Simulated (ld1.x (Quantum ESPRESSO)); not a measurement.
# Building the TM potential for americium (Am) (PBEsol, scalar-relativistic).

```
Element                 : Am (Z = 95)
Generator               : ld1.x (Quantum ESPRESSO) 7.5
Type                    : norm-conserving Troullier–Martins (Kleinman–Bylander form)
Functional              : PBEsol
Relativity              : scalar-relativistic
Frozen core             : [Xe] 4f14 5d10
Valence charge          : 17
Reference configuration : 5f7 6s2 6p6 6d0 7s1.5 7p0.5
Partial waves           : 6p (bound): rc 2.95 bohr; 6d (bound, empty): rc 2.85 bohr; 5f (bound): rc 1.00 bohr; 6s (bound): rc 1.55 bohr
Local potential         : the s channel
Core correction         : a·sin(br)/r model core inside 0.70 bohr
```

Occupied shells without a wave of their own: 7p, 7s. They enter only through the test configuration that unscreens the potential, and ld1.x also counts them in the model core charge.

All-electron outer shells of the reference configuration (PBEsol, scalar-relativistic, ld1.x):

```json
{"shell": "5p", "level (eV)": "-233.50", "outermost node (bohr)": "0.39", "outermost maximum (bohr)": "0.67"}
{"shell": "5d", "level (eV)": "-111.93", "outermost node (bohr)": "0.41", "outermost maximum (bohr)": "0.75"}
{"shell": "6s", "level (eV)": "-51.74", "outermost node (bohr)": "0.73", "outermost maximum (bohr)": "1.26"}
{"shell": "6p", "level (eV)": "-23.74", "outermost node (bohr)": "0.83", "outermost maximum (bohr)": "1.52"}
{"shell": "7s", "level (eV)": "-4.43", "outermost node (bohr)": "1.66", "outermost maximum (bohr)": "3.39"}
{"shell": "5f", "level (eV)": "-3.38", "outermost node (bohr)": "0.41", "outermost maximum (bohr)": "0.96"}
{"shell": "6d", "level (eV)": "-1.81", "outermost node (bohr)": "1.01", "outermost maximum (bohr)": "2.42"}
{"shell": "7p", "level (eV)": "-1.32", "outermost node (bohr)": "2.14", "outermost maximum (bohr)": "5.06"}
```

Calculated quality:

```
Cutoffs needed           : 200 Ry and 230 Ry (the cutoffs (Ry, on a coarse ladder) from which the occupation-weighted sum of valence levels, in a spherical-Bessel basis at the reference potential, stays within 10 and 1 mRy of its value at 400 Ry)
Ghost test               : no extra level below or beside the all-electron valence levels (p, d, f, s tested) (spherical-Bessel basis up to 400 Ry, 20 bohr box)
Largest excitation error : -871 meV (all-electron minus pseudo) for 5f7 6s2 6p6 6d0 7s0 7p0, out of 7 test configurations
```

ld1.x takes every shell without a wave as core, so the model core holds the 7p, 7s electrons as well and exchange and correlation see them twice. This cancels in the reference configuration, but the file is broken for other ones, and its errors say nothing about a proper core correction.

Generation and tests took about 2.2 s on one core of a shared server CPU.
